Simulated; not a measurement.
A set of 12 reactions (isomerisation), with CCSD(T)/CBS values in kJ/mol:

```json
{"reaction": "`NCC1BC1` → `BNC(=C)C`", "ΔE": "-224.7"}
{"reaction": "`OC1CCC1` → `C[C@@H]1O[C@H]1C`", "ΔE": "13.8"}
{"reaction": "`NC1=N[SiH2]S1` → `N=C1N[SiH2]S1`", "ΔE": "-11.9"}
{"reaction": "`OCS[SiH3]` → `C[SiH](O)S`", "ΔE": "-251.9"}
{"reaction": "`C=CO[SiH2]C` → `C=CCO[SiH3]`", "ΔE": "65.7"}
{"reaction": "`O[SiH2][SiH](F)S` → `O[SiH2]S[SiH2]F`", "ΔE": "-88.1"}
{"reaction": "`COB1C[SiH2]1` → `CC1([SiH3])BO1`", "ΔE": "-15.2"}
{"reaction": "`CNB(C)N` → `CN(C)BN`", "ΔE": "62.2"}
{"reaction": "`[SiH3][GeH2][B](Cl)Cl` → `ClB(Cl)[SiH2][GeH3]`", "ΔE": "9.9"}
{"reaction": "`CC(O)(F)C=O` → `C=C(O)OCF`", "ΔE": "79.3"}
{"reaction": "`C1[SiH2]CS1` → `CC[Si]S`", "ΔE": "-7.6"}
{"reaction": "`CC=C=C(O)Cl` → `C=C(C)C(=O)Cl`", "ΔE": "-148.5"}
```

Program: an electronic-structure code. Geometries: PBE0-D4/def2-TZVP. ΔE: electronic, gas phase. CCSD(T)/CBS adds triple-zeta CCSD(T) − MP2 to the extrapolated MP2 energy (def2 sets, frozen cores). This one scheme is used for every species. Functionals use def2-TZVPP. B3LYP here is the variant with VWN-RPA as its local correlation; programs differ in this. For Ge outer-core shells are correlated without core-valence functions, which leaves a few kJ/mol of doubt a bond. Scalar relativity is left out up to krypton. One conformer a species, not always the lowest. Close contacts that the SMILES don't draw, and that count in the energies: S···Si 2.59 Å in `C1[SiH2]CS1`.

Problem. Give the mean, mean absolute and largest difference (level minus CCSD(T)/CBS, kJ/mol) for: PBE-D4, r2SCAN-D4, PBE0-D4, B3LYP-D4, ωB97X-V, r2SCAN, PBE0, HF/def2-TZVPP, MP2/def2-TZVPP, SCS-MP2/def2-TZVPP, CCSD(T)/def2-TZVPP, HF/def2-QZVPP, MP2/CBS(def2), CCSD/CBS(def2). (Estimate.)

Solution. The calculation gave: 
| level | mean | mean absolute | largest |
| --- | --- | --- | --- |
| PBE-D4 | 3.0 | 8.0 | 19.9 |
| r2SCAN-D4 | 0.6 | 5.1 | -13.6 |
| PBE0-D4 | 3.8 | 6.5 | 13.2 |
| B3LYP-D4 | -2.3 | 5.9 | -11.5 |
| ωB97X-V | 2.3 | 4.9 | 15.4 |
| r2SCAN | 0.7 | 5.1 | -13.8 |
| PBE0 | 4.0 | 7.0 | 15.0 |
| HF/def2-TZVPP | -4.6 | 4.7 | -12.0 |
| MP2/def2-TZVPP | -1.0 | 4.5 | 9.5 |
| SCS-MP2/def2-TZVPP | -2.2 | 4.1 | -10.4 |
| CCSD(T)/def2-TZVPP | -1.1 | 1.9 | -4.2 |
| HF/def2-QZVPP | -4.8 | 4.9 | -12.1 |
| MP2/CBS(def2) | 0.1 | 5.2 | 13.7 |
| CCSD/CBS(def2) | 0.2 | 1.6 | 3.5 |

The largest T1 diagnostic in the set is 0.015, for `CC1([SiH3])BO1` (customary mark 0.02).

CCSD(T)/CBS is a level of theory with its own doubt, and the functionals carry their triple-zeta basis error, so these figures describe this set and don't rank the functionals.

Wall-clock times of runs on species here (9 to 14 atoms): PBE-D4/def2-TZVPP single point (24 runs), 1 to 25 s each on 2 to 4 threads, plus one NVIDIA H100 GPU for 3 of the runs; r2SCAN-D4/def2-TZVPP single point (24 runs), 1.6 to 28 s each on 2 to 4 threads, plus one NVIDIA H100 GPU for 3 of the runs; CCSD(T)/def2-QZVPP single point, 29 s on one NVIDIA H100 GPU, with 2 threads; PBE0-D4/def2-TZVP vibrational analysis (9 runs), 72 s to 6.8 min each on 2 to 4 threads. They ran on various AMD EPYC, Arm Neoverse and Intel Xeon processors (where recorded). Some hosts and some GPUs were shared with other jobs. The program was a development build.
